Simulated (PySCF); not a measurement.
A PySCF script (with the pyscf-properties extension) for the NMR shieldings of SMILES C1=CC(C(=C)C)=N[Se]1, C$_{6}$H$_{7}$NSe, on a GFN2-xTB geometry:

```python
import basis_set_exchange as bse
import numpy as np
from pyscf import gto, dft
from pyscf.prop import nmr

atoms = """
C    -1.399901   -1.269976    0.537248
C    -0.881619   -0.049074    0.416536
C    -1.679999    1.182486    0.713809
C     0.497706    0.184537   -0.008184
C     1.430662   -0.831335   -0.374054
C     2.641365   -0.324412   -0.724205
Se    2.613036    1.518333   -0.591675
N     0.929269    1.425150   -0.062954
H    -2.419318   -1.408471    0.854971
H    -0.845203   -2.168054    0.332111
H    -2.689792    0.926027    1.021490
H    -1.194674    1.754798    1.501520
H    -1.719019    1.818095   -0.168334
H     1.199981   -1.881121   -0.375969
H     3.513092   -0.868995   -1.036670
"""
names = dict.fromkeys(["C", "Se", "N", "H"], "pcSseg-1")
basis = {el: gto.basis.parse(bse.get_basis(n, elements=[el], fmt="nwchem")) for el, n in names.items()}
mol = gto.M(atom=atoms, basis=basis, charge=0, verbose=0)
mf = dft.RKS(mol, xc="PBE0")
mf.grids.level = 2
mf.grids.alignment = dft.numint.BLKSIZE   # the property module wants whole blocks of grid points
mf.conv_tol = 1e-9
mf.kernel()

calc = nmr.RKS(mf)   # GIAO
C = mf.mo_coeff
Co = C[:, mf.mo_occ > 0]
resp = mf.gen_response(singlet=True, hermi=2)
def vind(x):   # induced exchange potential for any number of trial vectors
    d = np.einsum("pi,xij,qj->xpq", C, 2 * x.reshape(-1, C.shape[1], Co.shape[1]), Co, optimize=True)
    return np.einsum("xpq,pi,qj->xij", resp(d - d.transpose(0, 2, 1)), C, Co, optimize=True).ravel()
mo1, _ = nmr.rhf.solve_mo1(calc, with_cphf=vind)
sigma = calc.kernel(mo1)
for i, s in enumerate(sigma):   # ppm
    print("%2d %-2s %9.2f" % (i, mol.atom_pure_symbol(i), np.trace(s) / 3))
```

Q: What are the results?

A: 
```
 0 C      66.06
 1 C      36.74
 2 C     162.38
 3 C      12.51
 4 C      60.50
 5 C      21.83
 6 Se    780.81
 7 N     -94.34
 8 H      25.89
 9 H      25.74
10 H      29.87
11 H      28.97
12 H      29.06
13 H      23.90
14 H      22.83
```

These numbers come from an equivalent density-fitted implementation of the same equations, which agrees with the script to about 0.01 ppm for H and up to a few tenths of a ppm for heavy atoms, so last digits may differ.

Relativistic effects, spin–orbit coupling among them, are left out; they matter for Se and for the light atoms bonded to it.

Size and cost of the density-fitted run: 195 basis functions, 48 s wall time on 1 thread of an Arm Neoverse V1, shared host; peak memory 0.82 GiB.
